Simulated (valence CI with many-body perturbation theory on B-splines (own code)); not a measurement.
Values are calculated unless marked as measured or tabulated.
**Hyperfine factors and g values of Db XCIX**

Level of theory: relativistic CI+MBPT: five valence electrons over a frozen Dirac-Fock core [He], a basis of 9 s, 9 p, 8 d, 6 f, 3 g, 1 h functions for each j, with the one-electron correlation potential Σ1 (screened to all orders), the two-electron term Σ2, the three-electron term Σ3, Breit, model QED; selected single and double excitations, second order for the rest (own B-spline code, finite nucleus).

No measured spectrum was set against this ion. As an estimate, large intervals hold to a few tenths of a per cent, small ones and those within an open d or f shell to about a per cent. Among the levels kept, up to 1500 cm⁻¹ of a level comes from second order outside the variational space, and about a tenth of that is noise between levels of different J, which matters for small intervals.

A/g_I is the dipole constant over the nuclear g factor μ/I (μ in nuclear magnetons, uniformly magnetised nucleus), B/Q the quadrupole constant per barn. Both hold the static response of the core; the bare values leave it out. Large factors of s and p1/2 electrons are usually good to 5 to 10 %; those of open d and f shells near neutrality can be off by tens of per cent, and small factors of p3/2, d and f electrons come from cancelling terms and can be off by a factor of two or in sign, in half-filled shells by more. B is blank for J = 1/2, where it vanishes, and for nearly pure S terms. Energies count from the lowest level.

Levels are named by their leading jj configuration (3d3/2^4 stands for four electrons in 3d with j = 3/2), which in mixed levels can hold well under half, so a name can repeat and another be missing. Letters in brackets count levels of one name in rising energy.

```
                             Level  E (Ry)      g  A/g_I (MHz)  A/g_I bare  B/Q (MHz/b)  B/Q bare
        (2s^2 2p1/2^2 2p3/2) J=3/2     0.0  1.263      2660000     2710000      5670000   5680000
        (2s^2 2p1/2 2p3/2^2) J=3/2   572.5  1.401     -9080000    -9000000       132000    132000
        (2s^2 2p1/2 2p3/2^2) J=5/2   573.6  1.116     1.44e+07    1.45e+07        -6470     -6480
        (2s^2 2p1/2 2p3/2^2) J=1/2   581.0  0.547     6.15e+07    6.14e+07                       
        (2s 2p1/2^2 2p3/2^2) J=5/2   617.3  1.388     3.41e+07    3.39e+07       312000    312000
        (2s 2p1/2^2 2p3/2^2) J=1/2   630.6  1.900     1.60e+08    1.59e+08                       
        (2s 2p1/2^2 2p3/2^2) J=3/2   630.8  1.133    -2.89e+07   -2.85e+07      -265000   -265000
              (2s^2 2p3/2^3) J=3/2  1156.8  1.255      2700000     2750000     -5840000  -5850000
      (2s 2p1/2 2p3/2^3) J=3/2 [a]  1194.6  1.562     3.36e+07    3.33e+07     -4450000  -4450000
          (2s 2p1/2 2p3/2^3) J=5/2  1197.5  1.239     4.61e+07    4.58e+07     -6070000  -6080000
      (2s 2p1/2 2p3/2^3) J=3/2 [b]  1207.3  0.944       635000      859000     -2200000  -2200000
          (2s 2p1/2 2p3/2^3) J=1/2  1207.4  1.296    -6.98e+07   -6.91e+07                       
           (2p1/2^2 2p3/2^3) J=3/2  1256.9  1.259      2550000     2670000     -5730000  -5740000
           (2s^2 2p1/2^2 3s) J=1/2  1257.9  1.958     4.62e+07    4.59e+07                       
        (2s^2 2p1/2^2 3p1/2) J=1/2  1271.5  0.617     1.89e+07    1.88e+07                       
        (2s^2 2p1/2^2 3p3/2) J=3/2  1441.4  1.302       833000      855000      1870000   1870000
        (2s^2 2p1/2^2 3d3/2) J=3/2  1451.3  0.766       472000      472000       345000    347000
        (2s^2 2p1/2^2 3d5/2) J=5/2  1488.0  1.170       155000      155000       325000    327000
                (2s 2p3/2^4) J=1/2  1785.4  1.868     1.62e+08    1.60e+08                       
   (2s^2 2p1/2 2p3/2 3s) J=3/2 [a]  1833.8  1.619      4870000     4830000      3770000   3770000
             (2p1/2 2p3/2^4) J=1/2  1834.6  0.547     6.19e+07    6.17e+07                       
       (2s^2 2p1/2 2p3/2 3s) J=5/2  1834.7  1.257     2.33e+07    2.32e+07      5670000   5680000
       (2s^2 2p1/2 2p3/2 3s) J=1/2  1834.9  1.262    -3.15e+07   -3.13e+07                       
   (2s^2 2p1/2 2p3/2 3s) J=3/2 [b]  1835.7  0.897     1.43e+07    1.43e+07      3160000   3170000
    (2s^2 2p1/2 2p3/2 3p1/2) J=1/2  1846.8  1.705    -2.24e+07   -2.23e+07                       
(2s^2 2p1/2 2p3/2 3p1/2) J=3/2 [a]  1847.1  1.081     1.13e+07    1.13e+07      1120000   1120000
    (2s^2 2p1/2 2p3/2 3p1/2) J=5/2  1847.6  0.991     1.78e+07    1.78e+07      5640000   5650000
(2s^2 2p1/2 2p3/2 3p1/2) J=3/2 [b]  1854.8  1.258      4250000     4290000      5730000   5740000
       (2s 2p1/2^2 2p3/2 3s) J=5/2  1874.0  1.530     4.30e+07    4.27e+07      5720000   5730000
           (2s^2 2p1/2^2 4s) J=1/2  1875.7  1.977     1.85e+07    1.84e+07                       
   (2s 2p1/2^2 2p3/2 3s) J=3/2 [a]  1877.9  1.359     4.80e+07    4.76e+07      2930000   2930000
        (2s^2 2p1/2^2 4p1/2) J=1/2  1880.9  0.644      5920000     5930000                       
       (2s 2p1/2^2 2p3/2 3s) J=1/2  1886.2  0.803    -6.28e+07   -6.20e+07                       
   (2s 2p1/2^2 2p3/2 3s) J=3/2 [b]  1887.6  1.339    -1.60e+07   -1.57e+07      4140000   4150000
    (2s 2p1/2^2 2p3/2 3p1/2) J=5/2  1888.4  1.264     3.75e+07    3.72e+07      5670000   5680000
(2s 2p1/2^2 2p3/2 3p1/2) J=3/2 [a]  1888.8  1.587     4.74e+07    4.70e+07      3920000   3930000
(2s 2p1/2^2 2p3/2 3p1/2) J=3/2 [b]  1899.5  0.934    -1.89e+07   -1.86e+07      3100000   3100000
    (2s 2p1/2^2 2p3/2 3p1/2) J=1/2  1899.5  1.251    -5.54e+07   -5.47e+07                       
        (2s^2 2p1/2^2 4p3/2) J=3/2  1951.2  1.316       369000      378000       816000    816000
        (2s^2 2p1/2^2 4d3/2) J=3/2  1955.0  0.781       203000      203000       162000    163000
```

Cost: the run behind this took 2.8 min of wall time on one thread of Arm Neoverse V1. The host was shared with other jobs.
